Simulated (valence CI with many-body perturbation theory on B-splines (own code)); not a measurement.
Og⁶⁸⁺: E2, M1 decay

Level of theory: valence CI with perturbative core correlation (CI+MBPT): four valence electrons over a frozen Dirac-Fock core [Kr] 4d10, radial functions for each j: 7 s, 7 p, 7 d, 7 f, 4 g, 2 h, with the one-electron correlation potential Σ1, the two-electron term Σ2, the three-electron term Σ3, Breit, model QED; selected CI, second order for the rest, scaled by the run's own slope (own B-spline code, finite nucleus).

No measured spectrum was set against this ion. As an estimate, large intervals hold to a few tenths of a per cent, small ones and those within an open d or f shell to about a per cent. The list stops below the first excitations out of the core. The start configuration was taken from a lighter ion of the sequence.

Lines 1 to 50 of 120 in falling wavelength, among levels below 2937400 cm⁻¹, chosen from the decays that carry over 1 % of a level's rate. Wavelengths and rates use the calculated energies. Electric multipoles are in the length gauge, E1 and E2 with the static RPA response of the core. Weak lines are less certain than strong ones. Lines between different terms over intervals too small for the method are left out, as are lines whose strength nearly cancels. Branching is blank where the lifetime is uncertain.

Levels are named by their leading jj configuration (3d3/2^4 stands for four electrons in 3d with j = 3/2), which in mixed levels can hold well under half, so a name can repeat and another be missing. Letters in brackets count levels of one name in rising energy.

```tsv
λ vac (nm)	Upper	Lower	Type	A (s⁻¹)	Branch %
3080	(4f5/2^3 4f7/2) J=8	(4f5/2^3 4f7/2) J=7	M1	2.13e-01	100.0
2052	(4f5/2^3 4f7/2) J=7	(4f5/2^3 4f7/2) J=6 [a]	M1	1.26e+00	100.0
265.2	(4f5/2^3 4f7/2) J=3 [c]	(4f5/2^3 4f7/2) J=4 [c]	M1	4.61e+02	1.7
166.6	(4f5/2^3 4f7/2) J=6 [a]	(4f5/2^3 4f7/2) J=5 [a]	M1	2.99e+03	94.2
156.9	(4f5/2^4) J=2	(4f5/2^4) J=4	E2	4.89e-02	100.0
128.9	(4f5/2^3 4f7/2) J=2 [c]	(4f5/2^3 4f7/2) J=1 [b]	M1	4.74e+03	3.4
125.4	(4f5/2^3 4f7/2) J=4 [b]	(4f5/2^3 4f7/2) J=3 [b]	M1	2.40e+03	2.6
109.9	(4f5/2^3 4f7/2) J=5 [b]	(4f5/2^3 4f7/2) J=4 [a]	M1	2.96e+03	2.2
95.55	(4f5/2^3 4f7/2) J=6 [b]	(4f5/2^3 4f7/2) J=5 [b]	M1	1.31e+03	23.0
92.25	(4f5/2^3 4f7/2) J=3 [c]	(4f5/2^3 4f7/2) J=4 [b]	M1	2.00e+03	7.2
91.27	(4f5/2^3 4f7/2) J=4 [c]	(4f5/2^3 4f7/2) J=5 [b]	M1	3.51e+03	4.7
90.79	(4f5/2^3 4f7/2) J=5 [c]	(4f5/2^3 4f7/2) J=4 [b]	M1	3.43e+03	
79.92	(4f5/2^3 4f7/2) J=5 [b]	(4f5/2^3 4f7/2) J=5 [a]	M1	2.75e+03	2.0
68.02	(4f5/2^4) J=0	(4f5/2^4) J=2	E2	1.35e+01	100.0
67.10	(4f5/2^3 4f7/2) J=5 [c]	(4f5/2^3 4f7/2) J=5 [b]	M1	2.03e+03	
66.48	(4f5/2^3 4f7/2) J=4 [c]	(4f5/2^3 4f7/2) J=3 [b]	M1	2.21e+04	29.6
60.97	(4f5/2^3 4f7/2) J=4 [b]	(4f5/2^3 4f7/2) J=5 [a]	M1	1.39e+03	1.5
60.64	(4f5/2^3 4f7/2) J=6 [b]	(4f5/2^3 4f7/2) J=7	M1	2.97e+03	52.1
58.90	(4f5/2^3 4f7/2) J=6 [b]	(4f5/2^3 4f7/2) J=6 [a]	M1	1.24e+03	21.7
58.86	(4f5/2^3 4f7/2) J=3 [c]	(4f5/2^3 4f7/2) J=2 [b]	M1	1.67e+03	6.0
57.67	(4f5/2^3 4f7/2) J=2 [c]	(4f5/2^3 4f7/2) J=2 [b]	M1	3.66e+03	2.6
53.15	(4f5/2^3 4f7/2) J=3 [c]	(4f5/2^3 4f7/2) J=3 [b]	M1	5.06e+03	18.2
50.56	(4f5/2^3 4f7/2) J=3 [c]	(4f5/2^3 4f7/2) J=2 [a]	M1	5.08e+03	18.2
49.86	(4f5/2^3 4f7/2) J=4 [c]	(4f5/2^3 4f7/2) J=4 [a]	M1	8.26e+03	11.1
49.68	(4f5/2^3 4f7/2) J=2 [c]	(4f5/2^3 4f7/2) J=2 [a]	M1	2.46e+03	1.7
49.29	(4f5/2^3 4f7/2) J=3 [c]	(4f5/2^3 4f7/2) J=3 [a]	M1	1.12e+03	4.0
48.45	(4f5/2^3 4f7/2) J=2 [c]	(4f5/2^3 4f7/2) J=3 [a]	M1	2.45e+03	1.7
46.70	(4f5/2^3 4f7/2) J=5 [c]	(4f5/2^3 4f7/2) J=6 [a]	M1	1.95e+03	
43.52	(4f5/2^3 4f7/2) J=6 [b]	(4f5/2^3 4f7/2) J=5 [a]	M1	1.57e+02	2.8
41.97	(4f5/2^3 4f7/2) J=3 [c]	(4f5/2^3 4f7/2) J=4 [a]	M1	9.00e+02	3.2
41.66	(4f5/2^3 4f7/2) J=5 [c]	(4f5/2^3 4f7/2) J=4 [a]	M1	3.28e+03	
36.48	(4f5/2^3 4f7/2) J=5 [c]	(4f5/2^3 4f7/2) J=5 [a]	M1	3.81e+03	
31.88	(4f5/2^2 4f7/2^2) J=3 [b]	(4f5/2^3 4f7/2) J=3 [c]	M1	5.88e+04	3.9
29.42	(4f5/2^2 4f7/2^2) J=4 [c]	(4f5/2^3 4f7/2) J=4 [c]	M1	1.62e+05	5.1
28.91	(4f5/2^2 4f7/2^2) J=5 [b]	(4f5/2^3 4f7/2) J=6 [b]	M1	3.75e+04	2.4
28.46	(4f5/2^2 4f7/2^2) J=3 [b]	(4f5/2^3 4f7/2) J=4 [c]	M1	9.15e+04	6.0
28.15	(4f5/2^2 4f7/2^2) J=7 [b]	(4f5/2^3 4f7/2) J=6 [b]	M1	1.49e+04	1.6
26.63	(4f5/2^2 4f7/2^2) J=0 [a]	(4f5/2^3 4f7/2) J=1 [b]	M1	1.67e+05	19.3
25.51	(4f5/2^2 4f7/2^2) J=5 [a]	(4f5/2^3 4f7/2) J=5 [b]	M1	3.96e+05	12.2
25.14	(4f5/2^2 4f7/2^2) J=4 [b]	(4f5/2^3 4f7/2) J=4 [b]	M1	1.69e+05	7.6
25.00	(4f5/2^2 4f7/2^2) J=6 [a]	(4f5/2^3 4f7/2) J=6 [a]	M1	3.70e+05	8.5
24.36	(4f5/2^2 4f7/2^2) J=4 [c]	(4f5/2^3 4f7/2) J=4 [b]	M1	3.68e+04	1.2
24.06	(4f5/2^3 4f7/2) J=1 [b]	(4f5/2^4) J=0	M1	1.66e+06	94.2
23.96	(4f5/2^3 4f7/2) J=1 [a]	(4f5/2^4) J=2	M1	1.26e+06	100.0
23.69	(4f5/2^2 4f7/2^2) J=3 [b]	(4f5/2^3 4f7/2) J=4 [b]	M1	2.16e+05	14.1
23.45	(4f5/2^2 4f7/2^2) J=2 [a]	(4f5/2^3 4f7/2) J=2 [b]	M1	5.07e+04	1.5
23.36	(4f5/2^3 4f7/2) J=5 [a]	(4f5/2^4) J=4	M1	2.49e+06	100.0
23.21	(4f5/2^2 4f7/2^2) J=7 [a]	(4f5/2^3 4f7/2) J=7	M1	9.18e+05	39.8
23.18	(4f5/2^2 4f7/2^2) J=3 [a]	(4f5/2^3 4f7/2) J=2 [b]	M1	1.66e+05	5.2
23.05	(4f5/2^3 4f7/2) J=3 [a]	(4f5/2^4) J=2	M1	4.10e+04	5.4
```

Cost: the calculation behind this took 82 s of wall time on one thread of Intel Xeon at 2.3 GHz. The host was shared with other jobs, which can slow a run.
